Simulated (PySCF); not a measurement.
## 29Si chemical shifts

One averaged value for each set of equivalent atoms, non-relativistic, in vacuum, one computed conformer. Shielding tensors at PBE0/pcSseg-1 (GIAO); structure optimised with GFN2-xTB; PySCF.

Shieldings were converted by a linear fit to measured shifts: 29Si (scatter 8.9 ppm rms, 25.8 ppm with the 6 outliers that the fit left out vs TMS, solution or neat liquid). A few per cent of atoms miss by over 2 rms, more outside the fitted compound classes.

(1) Give the 29Si shifts of `C=C[Si]1(P)CCC1`, `CC(C)(C)N[SiH2][SiH2]N`, `CS[Si@@H]([SiH3])[SiH2]P`.

(2) Match the shifts 11.7, -22.8, -44.9, -69.4 ppm to `CCC#C[Si@H](C)P`, `[SiH3]C/C=C\Cl`, `C#C[C@@H](C)[C@@H]1SC[Si@H]1F`, `CC#C[C@@]1(F)C[SiH2]SC1`.

Answers

(1) 
```
                                                   compound                                     environment  δ (ppm)
                                            C=C[Si]1(P)CCC1  silicon bonded to 3 C, P, in a 4-membered ring      6.2
[CH3:1][C:2]([CH3:3])([CH3:4])[NH:5][SiH2:6][SiH2:7][NH2:8]               Si7: silicon bonded to N, Si, 2 H    -51.6
[CH3:1][C:2]([CH3:3])([CH3:4])[NH:5][SiH2:6][SiH2:7][NH2:8]               Si6: silicon bonded to N, Si, 2 H    -62.8
             [CH3:1][S:2][Si@@H:3]([SiH3:4])[SiH2:5][PH2:6]               Si3: silicon bonded to S, 2 Si, H    -47.5
             [CH3:1][S:2][Si@@H:3]([SiH3:4])[SiH2:5][PH2:6]               Si5: silicon bonded to P, Si, 2 H    -79.6
             [CH3:1][S:2][Si@@H:3]([SiH3:4])[SiH2:5][PH2:6]                  Si4: silicon bonded to Si, 3 H   -100.7
```

(2) 11.7: C#C[C@@H](C)[C@@H]1SC[Si@H]1F (silicon bonded to 2 C, F, H, in a 4-membered ring); -22.8: CC#C[C@@]1(F)C[SiH2]SC1 (silicon bonded to C, S, 2 H, in a 5-membered ring); -44.9: CCC#C[Si@H](C)P (silicon bonded to 2 C, P, H); -69.4: [SiH3]C/C=C\Cl (silicon bonded to C, 3 H).

Timing: 7 timed runs behind this (PBE0/pcSseg-1 NMR shielding; inputs of 12 to 24 atoms) took 26 s to 2.6 min of wall time each (median 59 s), on one thread of various Arm Neoverse and Intel Xeon processors. The hosts were shared, so the times are rough.
